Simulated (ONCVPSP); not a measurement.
# What one change does to a pseudopotential (Ra, ONCV)

| Property | Result |
| --- | --- |
| Element | radium |
| Generator | ONCVPSP 4.0.1 |
| Type | optimised norm-conserving Vanderbilt (ONCV) |
| Functional | PBE |
| Relativity | scalar-relativistic |
| Frozen core | [Xe] 4f14 5d10 |
| Valence charge | 10 |
| Reference configuration | 6s2 6p6 7s2 |
| Partial waves | 6s+7s: rc 2.75 bohr, ncon 5, nbas 9, qcut 4.2 1/bohr, 2 projectors; 6p: rc 3.20 bohr, ncon 4, nbas 8, qcut 5.2 1/bohr, 2 projectors, debl 0.9 Ha; d scattering state at 0.35 Ha: rc 2.60 bohr, ncon 5, nbas 9, qcut 3.9 1/bohr, local |
| Local potential | the d channel |
| Core correction | polynomial model core, fcfact 0.35 |

In the d channel the program set the typed energies aside and used 0.050 Ha.

Change: s: qcut 4.9; p: qcut 6.1; d: qcut 4.6.

Cutoffs: the cutoffs (Ha) at which the residual kinetic energy of the hardest occupied pseudo-wave falls to 1 and 0.1 mHa per electron; they do not see the model core or the augmentation charge, which bear on the density cutoff. Errors are all-electron minus pseudo energies relative to the spin-unpolarised reference configuration.

Q: What does the change do?

A: The potential gets harder (6.9 Ha and 9.1 Ha → 9.3 Ha and 12 Ha); the errors of the 4 common tests hardly move; neither file shows a bound ghost.

| quantity | base | changed |
| --- | --- | --- |
| cutoff, loose | 6.9 Ha | 9.3 Ha |
| cutoff, tight | 9.1 Ha | 12 Ha |
| loose cutoff by channel | s 6.9 Ha, p 4.8 Ha | s 8.5 Ha, p 9.3 Ha |
| bound ghosts | none | none |
| GHOST(+) flags under 300 eV | none | none |
| error for 6s2 6p6 7s1, meV [ΔE 5.45 eV] | -1.1 | -1.2 |
| error for 6s2 6p6 7s0, meV [ΔE 15.59 eV] | -4.2 | -4.8 |
| error for 6s2 6p6 7s1.5, meV [ΔE 2.17 eV] | -0.4 | -0.4 |
| error for 6s1 6p6 7s2, meV [ΔE 39.95 eV] | -117 | -110 |
| s: phases at 2.80 bohr within 0.05 rad from the reference energy up to (Ha; the scan ends near 5) | 3.9 | 3.7 |
| p: phases at 3.25 bohr within 0.05 rad from the reference energy up to (Ha; the scan ends near 5) | 2.9 | 3.3 |
| d: phases at 2.63 bohr within 0.05 rad from the reference energy up to (Ha; the scan ends near 5) | 1.8 | 1.8 |
| rms error of d²Exc/dni dnj with the model core, mHa | 1.05 | 0.70 |

Time and hardware: of two timed runs behind this, the shorter needed 4.4 s of wall time and the longer 4.8 s, on one thread (processor not recorded).
